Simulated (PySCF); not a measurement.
**Electronic absorption of Cu(SMe2)(SeMe)**

Cu(SMe2)(SeMe), C3H9CuSSe (singlet state).
Z-matrix (Å and degrees, PBE0-D3(BJ)/def2-SVP geometry), rows numbered from 1:
```
Cu
S   1  2.2228
C   2  1.8075  1  103.68
C   2  1.8078  1  103.85  3  -105.06
H   3  1.0984  2  111.07  1   -50.01
H   3  1.0994  2  109.84  1  -172.63
H   3  1.0980  2  106.80  1    68.93
H   4  1.0984  2  111.07  1    50.16
H   4  1.0993  2  109.81  1   172.86
H   4  1.0979  2  106.78  1   -68.81
Se  1  2.2493  2  176.50  3    43.95
C  11  1.9672  1   99.17  3  -131.46
H  12  1.0982 11  111.44  1   -61.08
H  12  1.0992 11  107.43  1  -179.75
H  12  1.0984 11  111.44  1    61.48
```

Computed, not measured: TDDFT wB97X-D/def2-SVPD, vertical, gas phase, core orbitals frozen in the response (PySCF). The wB97X-D/def2-SVPD calculation is non-relativistic and has no spin–orbit coupling, an omission that weighs most on selenium.

**Question.** Predict the UV-vis stick spectrum at this level.

**Answer.** 

| state | E (eV) | λ (nm) | ν̃ (cm⁻¹) | f | main configurations (H = HOMO, L = LUMO) |
| --- | --- | --- | --- | --- | --- |
| S1 | 3.95 | 313.9 | 31860 | 0.0000 | H→L+2 (77%) |
| S2 | 4.15 | 298.6 | 33490 | 0.039 | H→L (61%), H→L+3 (23%) |
| S3 | 4.40 | 281.9 | 35480 | 0.069 | H→L+1 (82%) |
| S4 | 5.02 | 246.7 | 40530 | 0.016 | H-1→L+2 (61%), H-1→L (19%) |
| S5 | 5.06 | 244.9 | 40830 | 0.032 | H-1→L+1 (75%), H-2→L+1 (12%) |
| S6 | 5.27 | 235.2 | 42530 | 0.174 | H-1→L (43%), H-1→L+2 (21%), H-1→L+3 (15%) |
| S7 | 5.55 | 223.5 | 44750 | 0.0001 | H→L+8 (31%), H→L+4 (27%) |
| S8 | 5.63 | 220.3 | 45400 | 0.019 | H→L+3 (32%), H→L+4 (18%), H-2→L+1 (15%) |
| S9 | 5.66 | 219.1 | 45630 | 0.011 | H-2→L+1 (41%), H-3→L+1 (17%), H→L+4 (12%) |
| S10 | 5.87 | 211.3 | 47320 | 0.0044 | H-3→L+1 (20%), H-5→L+1 (18%), H-4→L+1 (12%) |
| S11 | 5.87 | 211.1 | 47370 | 0.0026 | H-4→L+1 (39%), H-5→L+1 (14%) |
| S12 | 5.88 | 210.8 | 47440 | 0.0005 | H-5→L+1 (38%), H-3→L+1 (22%) |
| S13 | 5.89 | 210.4 | 47530 | 0.0078 | H-2→L+2 (21%), H-5→L+2 (20%), H-4→L+1 (17%) |
| S14 | 5.95 | 208.5 | 47960 | 0.0009 | H-3→L+2 (23%), H-3→L (20%), H-2→L+2 (15%) |
| S15 | 5.99 | 207.1 | 48280 | 0.0086 | H→L+5 (32%), H-2→L (11%), H-5→L (10%) |

Triplets, Tamm–Dancoff:

```
state  E (eV)  λ (nm)  main configurations (H = HOMO, L = LUMO)
   T1    3.80   326.2        H→L+2 (66%), H→L+4 (10%), H→L (9%)
   T2    4.00   309.7       H→L (54%), H→L+3 (22%), H→L+2 (12%)
   T3    4.09   303.5                  H→L+1 (82%), H→L+5 (11%)
   T4    4.70   263.7                             H-1→L+2 (78%)
```

The lowest singlet lies at 3.95 eV (314 nm, ultraviolet) and is dark (f under 0.0005); its leading configuration is HOMO→LUMO+2 (77%). The most intense listed level is S6 at 5.27 eV (235 nm, f = 0.174), 1.32 eV above S1. S10/S11/S12 lie within about 0.01 eV of each other. For S1 the Löwdin share of copper is 10% in HOMO and 37% in LUMO+2; for S6 the Löwdin share of copper is 21% in HOMO-1 and 35% in LUMO. Of the 15 states listed, 7 reach f = 0.01 and 2 stay under 0.0005. The oscillator strengths of these states sum to 0.385; summed over the whole spectrum of an exact calculation they would give the number of electrons, 106 (Thomas–Reiche–Kuhn). Weighted by f, the mean energy of these states is 5.04 eV. No computed singlet lies in the visible range (380 to 750 nm); the lowest, at 314 nm, stands 0.69 eV above its violet end (3.26 eV). The window holds the lowest 15 singlets.

Timing: the TDDFT wB97X-D/def2-SVPD run behind this (15 atoms in its input) took 2.2 min (wall time) on one thread of Arm Neoverse V1, with a peak memory of 1.2 GiB. The host was shared with other jobs, which can slow a run.
